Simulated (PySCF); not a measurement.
Species: [OsCp(C5H4Cl)]+, C₁₀H₉ClOs (charge +1 and doublet state).
Structure used (PBE0-D3(BJ)/def2-SVP), in Å, numbered top down from 1:
```
atom  x, y, z in Å
Os1   -0.1457    0.0440    0.0020
C2     0.7931    1.0345    1.7672
C3     1.1889   -0.3394    1.7360
C4     0.0248   -1.1570    1.8821
C5    -1.0987   -0.2908    1.9708
C6    -0.6234    1.0709    1.8969
H7     1.4539    1.8971    1.6933
H8     2.2097   -0.7045    1.6198
H9     0.0023   -2.2456    1.9100
H10   -2.1358   -0.6061    2.0858
H11   -1.2332    1.9722    1.9556
C12   -1.1354    0.2676   -1.9993
Cl13  -2.7512    0.7759   -2.1022
C14   -0.7163   -1.0885   -1.8169
C15    0.7094   -1.0561   -1.6950
C16    1.1418    0.3079   -1.7545
C17   -0.0082    1.1448   -1.9169
H18   -1.3579   -1.9670   -1.8473
H19    1.3510   -1.9298   -1.5837
H20    2.1717    0.6593   -1.6983
H21   -0.0275    2.2265   -2.0350
```

Method: PBE0-D3(BJ)/def2-SVP geometry optimisation, gas phase, def2 core potentials past Kr (PySCF 2.14.0).

Take the most abundant isotopes and a rigid rotor. The values belong to one conformer.

(1) What are A, B and C (GHz)?

(2) Classify the top.

(3) What does the inertial defect say?

(4) Give the other two planar moments, Paa and Pbb, and the rms extents of the mass along the axes.

(5) List the rotational levels J(Ka,Kc) to J = 4 (MHz).

(6) Predict some low-J microwave lines.

Results:

(1) Ia = 369.37, Ib = 801.35, Ic = 936.21 u·Å²; 505379 MHz·u·Å²/I gives 1368, 630.7 and 539.8 MHz, that is A = 1.3682, B = 0.6307, C = 0.5398 GHz.

(2) An asymmetric top. Ray's parameter κ = (2B − A − C)/(A − C) = -0.781; −1 is the prolate and +1 the oblate limit.

(3) Not planar: Δ = Ic − Ia − Ib = -234.50 u·Å². For a rigid frame Δ = −2 Σ m c², so Σ m c² = 117.25 u·Å² lies off the ab plane: 27.00 from hydrogen and 90.25 from heavier atoms. The atom farthest from that plane is 2.22 Å away.

(4) Paa = Σ m a² = (Ib + Ic − Ia)/2 = 684.09 and Pbb = Σ m b² = (Ia + Ic − Ib)/2 = 252.12 u·Å². With the mass M = 356.00 u, the rms extents √(P/M) along a, b and c are 1.39, 0.84, 0.57 Å.

(5) Above 0(0,0):
J = 1: 1(0,1) 1170, 1(1,1) 1908, 1(1,0) 1999
J = 2: 2(0,2) 3504, 2(1,2) 4158, 2(1,1) 4431, 2(2,1) 6643, 2(2,0) 6651
J = 3: 3(0,3) 6984, 3(1,3) 7529, 3(1,2) 8073, 3(2,2) 10155, 3(2,1) 10194, 3(3,1) 14075, 3(3,0) 14075
J = 4: 4(0,4) 11590, 4(1,4) 12014, 4(1,3) 12920, 4(2,3) 14831, 4(2,2) 14945, 4(3,2) 18771, 4(3,1) 18774, 4(4,1) 24239, 4(4,0) 24239
The levels of one J sum to (2J + 1)J(J + 1)(A + B + C)/3.

(6) The dipole components (about the centre of mass, as the species is charged) are |μa| = 1.60 D, |μb| = 1.21 D, |μc| = 0.01 D. The squared components, which scale the intensities, stand as 1.00 : 0.57 : 0.00 (a : b : c). Some lines, for components of 0.1 D or more:

```csv
type,branch,"J(Ka,Kc)",MHz,lower level (cm⁻¹)
a,Q,"4(1,3) ← 4(1,4)",905,0.401
b,R,"3(1,2) ← 2(2,1)",1430,0.222
b,R,"2(1,2) ← 1(0,1)",2988,0.039
a,R,"3(0,3) ← 2(0,2)",3480,0.117
a,R,"3(2,1) ← 2(2,0)",3543,0.222
a,R,"3(1,2) ← 2(1,1)",3643,0.148
a,R,"4(2,2) ← 3(2,1)",4751,0.340
a,R,"5(0,5) ← 4(0,4)",5710,0.387
b,R,"4(2,3) ← 3(1,2)",6757,0.269
b,R,"4(4,0) ← 3(3,1)",10164,0.469
b,R,"5(4,1) ← 4(3,2)",11338,0.626
```

For this open shell read J as N, the rotation without spin; fine and hyperfine splittings come on top. Stationary, but not proved a minimum. ⟨S²⟩ = 0.756 (exact for a doublet: 0.75). These are rigid-rotor constants of the computed structure; measured ground-state constants (B0) also hold zero-point vibration. Quadrupole hyperfine structure (35Cl) is left out.

Neither the SCF state along the optimisation nor the shape of the open-shell metal species was proved the lowest: other solutions of the same spin, or a structure of lower symmetry, can lie below.

Time and hardware: the PBE0-D3(BJ)/def2-SVP geometry optimisation behind this (21 atoms in its input) took 31 min of wall time on one thread of Intel Xeon 6975P-C, with a peak memory of 1.7 GiB. The host was shared with other jobs, which can slow a run.
